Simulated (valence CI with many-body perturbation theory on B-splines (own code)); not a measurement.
**Run record, Ds95+**

Computed by configuration interaction combined with many-body perturbation theory (CI+MBPT): five valence electrons over a frozen Dirac-Fock core [Ne], radial functions for each j: 7 s, 7 p, 2 d, 1 f, with the one-electron correlation potential Σ1 (screened to all orders), the two-electron term Σ2, the three-electron term Σ3, Breit, model QED; selected single and double excitations, second order for the rest, scaled by the run's own slope (own B-spline code, finite nucleus).

Command, and the settings that its task file holds:

```sh
python run_cv.py task.json out
```

```
atom Ds  Z=110  mass_number=282  rms_radius_fm=6.0522
core [Ne]
valence 3s2 3p3
avg = 1
basis = S
breit = 1
cap = 10000
capref = 1200
cscale = 1
de = -166.667
dress = 0
eps = 2e-08
extrap = 1
h = 0.27
hh = 1
l2 = 3
lcore = 6
maxit = 60
n2 = 5
natural = 1
nlev = 21
nno = [4, 4, 0, 0, 0]
nroot = 26
nsp = [3, 3, 2, 1, 0]
pt2 = 1
qed = 1
rpa = 1
s1 = 1
s2 = 1
s3 = 1
screen = 1
tol = 2e-05
whole = 1
```

It took 11 s on 1 thread of Arm Neoverse V2 (shared host).

Log. The first blocks belong to the next ion, which gives the ionisation energy. Fields: 2J, parity (1 odd), roots, reference size, generating configurations, candidates as configurations/state functions, variational space P, stored matrix elements, Davidson steps; e2 is the range of second-order energies in hartree. The first line gives the box (bohr), its intervals, the orbitals and the steps of their self-consistent field. Window is the range of levels sought, series limit the energy at which the first omitted orbital would enter, core excitation an estimate of the first excitation out of the core, left out the lowest levels not solved, and shifts from estimates the range by which levels moved from their first estimate, all in cm⁻¹.

```
rmax 0.9 intervals 52 orbitals 27 references ['3s2 3p3', '3s2 3p2 3d', '3s 3p4', '3s2 3p 3d2', '3s 3p3 3d'] scf 3 t 0.6
2J=0 par=0 roots 2 ref 27 generators 6 cand 1578/2218 P 646/887 nnz 0 it 0
2J=0 par=0 roots 2 ref 27 generators 7 cand 1143/1675 P 870/1224 nnz 0 it 0
   second order: generators 8 cand 919/1338 e2 -0.00001 -0.00000
reference levels 428, estimated 71, window 27635009 1/cm; series limit 81945332, core excitation 143289665
2J=3 par=1 roots 6 ref 42 generators 7 cand 2735/18488 P 903/3555 nnz 1.3e+06 it 4
2J=3 par=1 roots 6 ref 42 generators 10 cand 2930/20170 P 2038/9996 nnz 8.3e+06 it 5
   second order: generators 20 cand 2639/22881 e2 -0.00018 -0.00001
2J=3 par=0 roots 6 ref 69 generators 4 cand 1867/11837 P 876/3592 nnz 1.3e+06 it 4
2J=3 par=0 roots 6 ref 69 generators 11 cand 3218/24383 P 1970/9994 nnz 9e+06 it 5
   second order: generators 20 cand 2575/21414 e2 -0.00003 -0.00001
2J=5 par=0 roots 6 ref 71 generators 5 cand 2210/14081 P 848/3585 nnz 1.3e+06 it 5
2J=5 par=0 roots 6 ref 71 generators 12 cand 3190/26702 P 1894/9988 nnz 9.5e+06 it 9
   second order: generators 18 cand 2595/25544 e2 -0.00003 -0.00002
2J=5 par=1 roots 5 ref 36 generators 6 cand 2711/19908 P 833/3535 nnz 1.3e+06 it 5
2J=5 par=1 roots 5 ref 36 generators 8 cand 2767/21532 P 1935/9994 nnz 8.8e+06 it 6
   second order: generators 19 cand 2897/27216 e2 -0.00012 -0.00002
2J=1 par=1 roots 5 ref 28 generators 6 cand 2389/10313 P 1139/3534 nnz 1.1e+06 it 4
2J=1 par=1 roots 5 ref 28 generators 8 cand 2400/11945 P 2286/8108 nnz 5e+06 it 5
   second order: generators 19 cand 2044/10646 e2 -0.00002 -0.00001
2J=1 par=0 roots 4 ref 45 generators 4 cand 1843/7468 P 1164/3557 nnz 1.1e+06 it 4
2J=1 par=0 roots 4 ref 45 generators 9 cand 2511/11807 P 1981/6883 nnz 4e+06 it 5
   second order: generators 17 cand 2420/12632 e2 -0.00002 -0.00001
2J=7 par=0 roots 3 ref 51 generators 2 cand 1095/8202 P 794/3562 nnz 1.5e+06 it 4
2J=7 par=0 roots 3 ref 51 generators 7 cand 2185/19403 P 1378/7359 nnz 6e+06 it 5
   second order: generators 11 cand 2485/21404 e2 -0.00002 -0.00002
2J=7 par=1 roots 2 ref 25 generators 4 cand 1805/13919 P 801/3533 nnz 1.5e+06 it 4
2J=7 par=1 roots 2 ref 25 generators 6 cand 2115/16086 P 1494/8097 nnz 6.8e+06 it 5
   second order: generators 10 cand 2325/20179 e2 -0.00004 -0.00002
2J=9 par=0 roots 2 ref 31 generators 3 cand 961/6982 P 911/3534 nnz 1.6e+06 it 4
2J=9 par=0 roots 2 ref 31 generators 4 cand 1202/10064 P 1220/5253 nnz 3.3e+06 it 5
   second order: generators 12 cand 2083/14229 e2 -0.00002 -0.00002
left out: unestimated 43391781, estimated 30496428, shifts from estimates -96 to 17
operators 0.4
```

The Davidson iterations converged.

No measured spectrum was set against this ion. As an estimate, large intervals hold to a few tenths of a per cent, small ones and those within an open d or f shell to about a per cent.

```
Valence energy                            : -3344.07 hartree
Ionisation energy                         : 15462 eV (NIST: 15500 ± 400 eV (theoretical))
Reference configurations for the orbitals : 3s2 3p3, 3s2 3p2 3d, 3s 3p4, 3s2 3p 3d2, 3s 3p3 3d
Radial orbitals                           : 27
Box radius                                : 0.878 bohr
Largest variational space                 : 9996
Lowest levels                             : (3s^2 3p1/2^2 3p3/2) J=3/2 0.0, (3s^2 3p1/2^2 3d3/2) J=3/2 387.0, (3s^2 3p1/2^2 3d5/2) J=5/2 911.8, (3s^2 3p1/2 3p3/2^2) J=3/2 2666.8, (3s^2 3p1/2 3p3/2^2) J=5/2 2682.9, (3s^2 3p1/2 3p3/2^2) J=1/2 2710.2, (3s 3p1/2^2 3p3/2^2) J=5/2 3000.9, (3s^2 3p1/2 3p3/2 3d3/2) J=3/2 [a] 3032.9, (3s^2 3p1/2 3p3/2 3d3/2) J=5/2 [a] 3044.4, (3s^2 3p1/2 3p3/2 3d3/2) J=1/2 [a] 3046.4, (3s^2 3p1/2 3p3/2 3d3/2) J=1/2 [b] 3055.2, (3s^2 3p1/2 3p3/2 3d3/2) J=3/2 [b] 3057.1, (3s^2 3p1/2 3p3/2 3d3/2) J=7/2 3062.1, (3s^2 3p1/2 3p3/2 3d3/2) J=5/2 [b] 3121.7 eV
```

Levels are named by their leading jj configuration (3d3/2^4 stands for four electrons in 3d with j = 3/2), which in mixed levels can hold well under half, so a name can repeat and another be missing. Letters in brackets count levels of one name in rising energy.
